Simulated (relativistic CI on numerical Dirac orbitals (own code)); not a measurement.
# Forbidden transitions in Rn XXVIII

Method of calculation: Dirac-Coulomb-Breit CI, KLI orbitals optimised for each configuration, model QED, unscaled Slater integrals (own radial code, finite nucleus).

Configuration list (outside the closed core [Ar] 3d10): 4s2 4p6 4d10 4f13, 4s2 4p6 4d10 4f12 5s, 4s2 4p6 4d10 4f11 5s2, 4s2 4p6 4d9 4f14, 4s2 4p6 4d10 4f12 5p, 4s2 4p6 4d10 4f11 5s 5p, 4s2 4p6 4d10 4f11 5p2, 4s2 4p6 4d10 4f11 5s 5d, 4s2 4p6 4d10 4f12 5d, 4s2 4p5 4d10 4f14, 4s2 4p6 4d10 4f11 5p 5d, 4s2 4p6 4d9 4f12 5s2, 4s2 4p6 4d9 4f13 5s, 4s2 4p6 4d10 4f12 5f, 4s2 4p6 4d9 4f12 5s 5p, 4s2 4p6 4d10 4f12 6s, 4s2 4p6 4d10 4f11 5d2, 4s2 4p6 4d10 4f12 6p, 4s2 4p6 4d9 4f13 5p, 4s 4p6 4d10 4f14, 4s2 4p6 4d9 4f12 5p2, 4s2 4p6 4d10 4f12 5g, 4s2 4p6 4d8 4f14 5s, 4s2 4p6 4d10 4f12 6d, 4s2 4p5 4d10 4f12 5s2, 4s2 4p6 4d8 4f14 5p, 4s2 4p6 4d10 4f12 6f, 4s2 4p6 4d8 4f13 5s2, 4s2 4p6 4d10 4f12 7s, 4s2 4p6 4d10 4f12 7p, 4s2 4p6 4d8 4f14 5d, 4s2 4p5 4d10 4f13 5s, 4s2 4p5 4d9 4f14 5s, 4s 4p6 4d10 4f13 5s. Levels of other configurations are missing.

```tsv
λ vac (Å)	Lower	Upper	Type	A (s⁻¹)	log gf
191.37	4s2 4p6 4d10 4f12 5p 2I°_13/2 [28]	4s2 4p6 4d10 4f11 5s2 2L°_17/2 [107]	E2	1.22e+02	-7.92
278.20	4s2 4p6 4d10 4f11 5s 5p 4K_17/2 [138]	4s2 4p6 4d10 4f11 5s 5p 6K_19/2 [314]	M1	4.89e+05	-3.95
717.46	4s2 4p6 4d10 4f12 5s 4F_3/2 [17]	4s2 4p6 4d10 4f12 5s 2S_1/2 [26]	M1	7.91e+02	-6.91
796.26	4s2 4p6 4d10 4f12 5s 4H_13/2 [3]	4s2 4p6 4d10 4f12 5s 2I_11/2 [20]	M1	4.63e+01	-7.28
798.36	4s2 4p6 4d10 4f12 5s 4H_13/2 [3]	4s2 4p6 4d10 4f12 5s 2I_13/2 [19]	M1	1.66e+03	-5.65
845.29	4s2 4p6 4d10 4f12 5s 4P_3/2 [22]	4s2 4p6 4d10 4f12 5s 2S_1/2 [26]	M1	1.24e+04	-5.57
873.55	4s2 4p6 4d10 4f12 5s 2H_11/2 [4]	4s2 4p6 4d10 4f12 5s 2I_11/2 [20]	M1	1.48e+03	-5.69
924.33	4s2 4p6 4d10 4f12 5s 2P_1/2 [23]	4s2 4p6 4d10 4f12 5s 2S_1/2 [26]	M1	5.81e+03	-5.83
1092.5	4s2 4p6 4d10 4f12 5s 2D_3/2 [7]	4s2 4p6 4d10 4f12 5s 2P_1/2 [23]	M1	1.89e+03	-6.17
1132.5	4s2 4p6 4d10 4f12 5s 4F_5/2 [13]	4s2 4p6 4d10 4f12 5s 2D_3/2 [25]	M1	5.07e+03	-5.41
1235.5	4s2 4p6 4d10 4f12 5s 2D_5/2 [8]	4s2 4p6 4d10 4f12 5s 4P_3/2 [22]	M1	2.24e+03	-5.69
1462.1	4s2 4p6 4d10 4f12 5s 4H_11/2 [10]	4s2 4p6 4d10 4f12 5s 2H_9/2 [21]	M1	5.78e+03	-4.73
1515.8	4s2 4p6 4d10 4f12 5s 4H_9/2 [9]	4s2 4p6 4d10 4f12 5s 2I_11/2 [20]	M1	1.51e+02	-6.20
1560.9	4s2 4p6 4d10 4f12 5s 4H_11/2 [10]	4s2 4p6 4d10 4f12 5s 2I_13/2 [19]	M1	2.10e+02	-5.97
1584.8	4s2 4p6 4d10 4f12 5s 2H_11/2 [4]	4s2 4p6 4d10 4f12 5s 2G_9/2 [12]	M1	5.43e+02	-5.69
1634.2	4s2 4p6 4d10 4f12 5s 4H_13/2 [3]	4s2 4p6 4d10 4f12 5s 4H_11/2 [10]	M1	4.56e+03	-4.66
1644.7	4s2 4p6 4d10 4f12 5s 4F_9/2 [5]	4s2 4p6 4d10 4f12 5s 2G_9/2 [12]	M1	1.79e+03	-5.14
1657.4	4s2 4p6 4d10 4f12 5s 2D_3/2 [7]	4s2 4p6 4d10 4f12 5s 4F_3/2 [17]	M1	2.32e+03	-5.42
1708.7	4s2 4p6 4d10 4f13 2F°_7/2 [1]	4s2 4p6 4d10 4f13 2F°_5/2 [2]	M1	3.08e+03	-5.09
1722.4	4s2 4p6 4d10 4f12 5s 2D_5/2 [8]	4s2 4p6 4d10 4f12 5s 4P_5/2 [16]	M1	2.05e+03	-5.26
1724.6	4s2 4p6 4d10 4f12 5s 2G_7/2 [6]	4s2 4p6 4d10 4f12 5s 4F_5/2 [13]	M1	3.04e+03	-5.09
1805.8	4s2 4p6 4d10 4f12 5s 2G_9/2 [12]	4s2 4p6 4d10 4f12 5s 2H_9/2 [21]	M1	1.28e+03	-5.20
1831.3	4s2 4p6 4d10 4f12 5s 4F_3/2 [17]	4s2 4p6 4d10 4f12 5s 2D_3/2 [25]	M1	1.95e+03	-5.41
1903.3	4s2 4p6 4d10 4f11 5s2 4I°_15/2 [51]	4s2 4p6 4d10 4f11 5s2 4I°_13/2 [64]	M1	4.92e+03	-4.43
2004.0	4s2 4p6 4d10 4f12 5s 2F_7/2 [14]	4s2 4p6 4d10 4f12 5s 2H_9/2 [21]	M1	1.61e+02	-6.01
2061.8	4s2 4p6 4d10 4f12 5s 2H_11/2 [4]	4s2 4p6 4d10 4f12 5s 4H_9/2 [9]	M1	3.39e+03	-4.67
2092.9	4s2 4p6 4d10 4f12 5s 4F_9/2 [5]	4s2 4p6 4d10 4f12 5s 4H_11/2 [10]	M1	1.16e+02	-6.04
2164.5	4s2 4p6 4d10 4f12 5s 4F_9/2 [5]	4s2 4p6 4d10 4f12 5s 4H_9/2 [9]	M1	1.27e+02	-6.05
2540.3	4s2 4p6 4d10 4f12 5s 2G_7/2 [6]	4s2 4p6 4d10 4f12 5s 4H_9/2 [9]	M1	1.05e+02	-5.99
2968.2	4s2 4p6 4d10 4f12 5s 4F_5/2 [13]	4s2 4p6 4d10 4f12 5s 4F_3/2 [17]	M1	7.53e+02	-5.40
```

Terms are leading LS components. Brackets give the number of a level in order of energy, since labels repeat. The list gives strong lines, with weight on those to low levels, among the lowest 400 of 9995 levels, so that lines to higher ones, which can be the strongest, are missing. Levels whose partners in the same complex of configurations lie outside the list can be far off, and so can their lines. Rates are taken at the computed energies, electric ones in the length gauge.

At this charge transitions that keep the count of f electrons are usually good to a few per cent. Terms inside the open d or f shell come out 10 to 20 % too wide with unscaled integrals. Levels that differ in their count of f electrons can be misplaced by several ten thousand cm⁻¹, since the correlation energy of f electrons is missing or only estimated; rates across such gaps can be off by orders of magnitude.

LS names give the leading component of a level, which can be under half, so a name can repeat, a term be missing and a line seem to break the LS rules.

The run behind this needed 14 s on one thread (processor not recorded).
